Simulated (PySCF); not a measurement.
**Correlation energy of Ca⁻ (calcium, charge -1)**

[Ar] 3d1 4s2, 2D determinant. Calculation: PySCF 2.14, in aug-cc-pwCVTZ-X2C with one added diffuse shell each of s, p, d, f type (10s9p7d4f, 100 functions); the spin-free X2C one-electron Hamiltonian (Gaussian nucleus). Frozen: [Ne]; 11 electrons correlated.

```json
{"level": "CCSD", "correlation energy (mhartree)": "-274.88"}
{"level": "(T)", "correlation energy (mhartree)": "-8.38"}
{"level": "CCSD(T)", "correlation energy (mhartree)": "-283.26"}
```

Diagnostics: T1 = 0.025, D1 = 0.0776, largest double amplitude 0.054.

The configuration of this anion was assumed by filling the next shell in order. It is not the known or likely ground configuration (Ca⁻, Sr⁻ and Ba⁻, for instance, bind a p electron), so these values are not the electron affinity of the element.

Cost of the coupled-cluster step: about 50 core-seconds, for 11 correlated electrons.
